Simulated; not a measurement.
Input file:

```yaml
crystal:
  periodic: [false, false, false]
  atoms:
    - { symbol: Si, position_ang: [-1.3206, 0.9413, 0.1131] }
    - { symbol: O, position_ang: [0.5513, 0.1362, 0.4467] }
    - { symbol: C, position_ang: [0.9886, -1.0948, -0.0633] }
    - { symbol: S, position_ang: [-0.2874, 2.54, -0.5649] }
    - { symbol: H, position_ang: [0.8642, 1.2365, -0.117] }
    - { symbol: F, position_ang: [-2.0865, 0.7045, 1.4825] }
    - { symbol: F, position_ang: [-2.0153, -0.2047, -0.7466] }
    - { symbol: H, position_ang: [0.7552, -1.193, -1.1264] }
    - { symbol: H, position_ang: [0.4845, -1.8893, 0.4883] }
    - { symbol: H, position_ang: [2.066, -1.1767, 0.0876] }
basis:
  gaussian: { orbitals: "6-31G" }
hamiltonian:
  xc: b3lyp
relax:
  f_tol: 0.15
  max_steps: 25
  restrain:
    - { distance: [4, 1], at: 0.97, k: 30.0 }
    - { distance: [0, 1], at: 3.07, k: 30.0 }
    - { distance: [4, 3], at: 2.66, k: 30.0 }
```

Launched with:

```bash
$ dft run input.yaml --threads 1 --pin off --max-ram 2048MiB --backend cpu --events-out ev --progress --plain --runs-dir out
```

Hardware: 1 thread of Intel(R) Xeon(R) Processor @ 2.50GHz (Skylake/Cascade Lake), with other jobs on the host.

**Question.** Roughly how long does this run take, and how much memory?

**Answer.** 2.2 min, with a peak of 0.2 GiB, for 12 ionic steps.
